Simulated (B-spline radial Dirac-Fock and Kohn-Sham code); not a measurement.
## How the binding energies of Lr add up

System: the free lawrencium atom in the configuration [Rn] 5f14 6d2 7p1 (an excited configuration); nuclear rms radius 5.9465 fm (A = 266).

The computed values come from a radial B-spline solver: Dirac-Fock ΔSCF + Breit + QED. No correlation. Energies are counted from the vacuum level.

All terms are in eV, carry their sign (relaxation lowers the binding energy) and add up to the binding energy; ⟨r⟩ is the mean radius of the orbital in the initial state.

```csv
subshell,−ε (Koopmans),relaxation,Gaunt,retardation,self-energy,vacuum polarisation,binding energy,⟨r⟩ (bohr)
1s,154187.7,-121.30,-796.18,77.60,-550.59,164.82,152962.0,0.011
2s,30335.3,-74.27,-103.61,8.49,-98.02,28.97,30096.9,0.047
2p1/2,29356.6,-81.12,-172.53,14.48,-15.07,5.22,29107.6,0.037
2p3/2,22520.4,-72.23,-101.50,25.89,-9.15,-0.79,22362.6,0.049
3s,8020.2,-44.86,-21.74,1.91,-23.02,6.92,?,0.123
3p1/2,7569.2,-46.83,-35.51,2.34,-4.21,1.40,7486.4,0.115
3p3/2,5934.7,-41.90,-20.32,5.47,-2.59,-0.25,5875.1,0.136
3d3/2,5242.3,-46.12,-15.63,1.62,1.25,-0.28,5183.2,0.117
3d5/2,4938.0,-44.62,-11.09,1.76,0.52,-0.25,4884.3,0.123
4s,2223.5,-24.24,-5.40,0.48,-6.41,1.94,2189.9,0.265
4p1/2,2011.1,-24.58,-8.87,0.54,-1.07,0.39,1977.5,0.262
4p3/2,1556.7,-21.94,-4.55,1.38,-0.65,-0.08,1530.9,0.301
4d3/2,1224.7,-22.48,-2.85,0.25,0.37,-0.09,1199.9,0.294
4d5/2,1145.1,-21.76,-1.72,0.30,0.18,-0.08,1122.0,0.305
4f5/2,708.1,-23.08,-0.24,-0.11,0.36,-0.06,684.9,0.287
4f7/2,685.8,-22.68,0.28,-0.10,0.27,-0.06,663.5,0.292
5s,539.4,-12.35,-1.33,0.11,-1.75,0.53,524.6,0.540
5p1/2,448.3,-12.00,-2.12,0.11,-0.26,0.10,434.1,0.555
5p3/2,328.8,-10.29,-0.96,0.33,-0.15,-0.03,317.8,0.635
5d3/2,194.1,-9.37,-0.42,0.03,0.10,-0.02,184.4,0.691
5d5/2,176.0,-8.87,-0.17,0.04,0.05,-0.02,167.1,0.719
5f5/2,23.33,-6.42,0.13,-0.04,0.05,-0.01,17.05,0.963
5f7/2,20.40,-6.12,0.19,-0.03,0.04,-0.01,14.48,0.997
6s,84.42,-4.28,-0.24,0.01,-0.37,0.11,79.66,1.195
6p1/2,54.27,-3.81,-0.33,0.01,-0.05,0.02,50.11,1.311
6p3/2,33.85,-2.83,-0.10,0.04,-0.01,-0.01,30.94,1.591
6d,5.12,-0.92,0.01,0.00,0.01,0.00,4.21,3.123
7p,3.15,-0.07,-0.01,0.00,0.00,0.00,3.08,6.370
```

Problem. Which binding energy belongs in the row of 3s?

Solution. 7939.5 eV, the sum of the terms in that row (to rounding).

For the deepest level, K (1s), the Breit terms make up -0.470 % of the binding energy, QED -0.252 % and orbital relaxation -0.079 %.
